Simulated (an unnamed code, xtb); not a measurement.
One start, two levels: C2H10Si3 (intended: SMILES C1C[SiH2][SiH2][SiH2]1), every atom displaced at random, sigma 0.10 A.

```xyz
15

C     -0.2484    -1.5734    -0.0799
C      1.2535    -0.8201     0.4745
Si     1.4030     0.7393    -0.3711
Si    -0.4435     1.6311    -0.3753
Si    -1.7594     0.0810     0.2049
H     -0.7631    -2.1486     0.9074
H     -0.2779    -1.7737    -1.1239
H      1.7848    -1.8935     0.2909
H      1.0052    -0.6483     1.6715
H      1.8442     0.3322    -1.7731
H      2.3072     1.4171     0.1430
H     -0.6832     1.8919    -1.8388
H     -0.6257     2.8709     0.7613
H     -2.0401     0.1607     1.7705
H     -2.7568    -0.2665    -0.6621
```
Charge 0, spin multiplicity 1.

With GFN2-xTB in xtb the first stationary point (minimum) lies 562.2 kJ/mol below the start; the intended bonds are there; point group C2.

Q: What does PBE0-D3(BJ)/def2-TZVP, restricted as run in the unnamed code give from the same start?

A: The same connectivity: the first stationary point (minimum) lies 529.2 kJ/mol below the start; the intended bonds are there; point group C2.
Bonds (Å): C1–C2 1.536, C1–Si5 1.896, C1–H6 1.095, C1–H7 1.096, C2–Si3 1.895, C2–H8 1.095, C2–H9 1.096, Si3–Si4 2.346, Si3–H10 1.491, Si3–H11 1.489, Si4–Si5 2.347, Si4–H12 1.487, Si4–H13 1.487, Si5–H14 1.491 (the first ones only); angles (°): C2–C1–Si5 111.1, C2–C1–H6 111.2, C2–C1–H7 110.2, Si5–C1–H6 110.0, Si5–C1–H7 107.8, H6–C1–H7 106.2, C1–C2–Si3 111.1, C1–C2–H8 111.2, C1–C2–H9 110.2, Si3–C2–H8 110.0, Si3–C2–H9 107.8, H8–C2–H9 106.2, C2–Si3–Si4 101.0, C2–Si3–H10 109.4 (the first ones only). PBE0-D3(BJ): Another start of this set ends 50.2 kJ/mol lower at this level (C1[SiH2]C[SiH2][SiH2]1; Cs). Bonds are judged by distance (1.2 times the sum of covalent radii, 1.32 for bridging hydrogen, 1.5 where pieces are held stiffly; atoms across a flat four-ring of two O, N, S or halogen bridges, and doubly bridged s-block atoms, are not joined).
